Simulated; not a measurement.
Species: SnIF, charge 0, singlet. SnIF (SMILES [I][Sn][F]).
B3LYP-D3(BJ)/def2-TZVP minimum from the program:
```
Sn
F 1 1.9546
I 1 2.7544 2 98.15
```
Charge 0, spin multiplicity 1.

Total energies in hartree. UHF or UKS for unpaired electrons; spin-orbit terms are left out. Correlated methods leave the cores frozen (noble-gas shells, and filled d and f shells in the p block). Past Kr the def2 sets carry scalar-relativistic core potentials. Spin-orbit terms, left out, reach several kcal/mol for Br and I, and more for heavier atoms.

```tsv
species	HF/def2-TZVPP	CCSD(T)/def2-TZVPP	HF/def2-QZVPP	CCSD(T)/def2-QZVPP	CCSDT(Q)/def2-TZVPP
1: SnIF (SMILES [I][Sn][F])	-609.59931	-610.10352	-609.60807	-610.16504	-610.10540
2: Sn (triplet)	-213.33992	-213.39742	-213.34066	-213.40091	-213.39789
3: F (doublet)	-99.41180	-99.62506	-99.41589	-99.65118	-99.62536
4: I (doublet)	-296.65857	-296.79430	-296.65973	-296.81374	-296.79495
```

Work out the atomisation energy (electronic, to ground-state atoms) in kcal/mol: take Hartree-Fock from def2-QZVPP, extrapolate the CCSD(T) correlation energy as X^-3 (X = 3, 4), and add CCSDT(Q) - CCSD(T) in def2-TZVPP. 1 hartree = 627.51 kcal/mol.


Species 1: correlation (64·(-0.55697) - 27·(-0.50421))/37 = -0.59547; step -0.00188; E1 = -609.60807 + (-0.59547) + (-0.00188) = -610.20542
Species 2: correlation (64·(-0.06025) - 27·(-0.05750))/37 = -0.06226; step -0.00047; E2 = -213.34066 + (-0.06226) + (-0.00047) = -213.40339
Species 3: correlation (64·(-0.23529) - 27·(-0.21326))/37 = -0.25137; step -0.00030; E3 = -99.41589 + (-0.25137) + (-0.00030) = -99.66756
Species 4: correlation (64·(-0.15401) - 27·(-0.13573))/37 = -0.16735; step -0.00065; E4 = -296.65973 + (-0.16735) + (-0.00065) = -296.82773
-1·E1 +1·E2 +1·E3 +1·E4 = 0.30674 hartree = 192.5 kcal/mol.
